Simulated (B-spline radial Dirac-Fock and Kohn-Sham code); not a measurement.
# X-ray scattering factor of Eu⁷⁺

System: europium as Eu⁷⁺, configuration [Kr] 4d10 4f5 5s2 5p3.

Input file task.json (cfg lists n, l and occupation; rrms is the nuclear radius in fm):

```json
{"items": [{
  "Z": 63,
  "q": 7,
  "cfg": [[1, 0, 2], [2, 0, 2], [2, 1, 6], [3, 0, 2], [3, 1, 6], [3, 2, 10], [4, 0, 2], [4, 1, 6], [4, 2, 10], [4, 3, 5], [5, 0, 2], [5, 1, 3]],
  "A": 153,
  "rrms": 5.1115,
  "do": ["scatter"],
  "s": [0.0, 0.1, 0.12, 0.14, 0.17, 0.2, 0.24, 0.29, 0.35, 0.42, 0.51, 0.61, 0.73, 0.88, 1.06, 1.27, 1.53, 1.83, 2.2, 2.64, 3.17, 3.81, 4.58],
  "pz": [0, 0.1, 0.14, 0.19, 0.25, 0.34, 0.47, 0.64, 0.87, 1.2, 1.6, 2.2, 3.0, 4.1, 5.5, 7.5, 10.0, 14.0, 19.0, 26.0, 35.0],
  "hv_scatter": [8047.8, 10000, 17479.3, 20000, 100000, 200000, 500000, 1000000]
}]}
```

Run with: `python xray_run.py task.json out`

Calculated with a radial finite-basis atomic code, using relativistic Hartree-Fock (Dirac-Fock) wave functions, averaged over the configuration. f₀ is the Fourier transform of the spherical electron density, S the Waller-Hartree incoherent function, and s = sin θ/λ. The electron scattering factor follows from the Mott-Bethe formula f_e = 0.023934 Å⁻¹·(Z − f₀)/s².

```tsv
s (Å⁻¹)	f₀	S	f_e (Å)
0	56.000	0.000	–
0.1	54.359	1.654	20.681
0.12	53.677	2.304	15.496
0.14	52.899	3.020	12.335
0.17	51.580	4.178	9.457
0.2	50.120	5.388	7.707
0.24	48.024	7.009	6.223
0.29	45.296	8.963	5.038
0.35	42.050	11.140	4.093
0.42	38.489	13.447	3.326
0.51	34.415	16.114	2.630
0.61	30.547	18.784	2.087
0.73	26.693	21.692	1.631
0.88	22.907	24.981	1.239
1.06	19.633	28.528	0.924
1.27	17.059	32.111	0.682
1.53	14.793	35.621	0.493
1.83	12.557	38.615	0.361
2.2	10.043	41.368	0.262
2.64	7.709	43.887	0.190
3.17	6.002	46.225	0.136
3.81	4.960	48.349	0.096
4.58	4.190	50.217	0.067
```

f₀ starts at the number of electrons, 56, and has fallen to half at s ≈ 0.69 Å⁻¹. The sum of ⟨r²⟩ over the electrons is 23.15 bohr². For an ion f_e diverges as s goes to zero, because of the net charge.
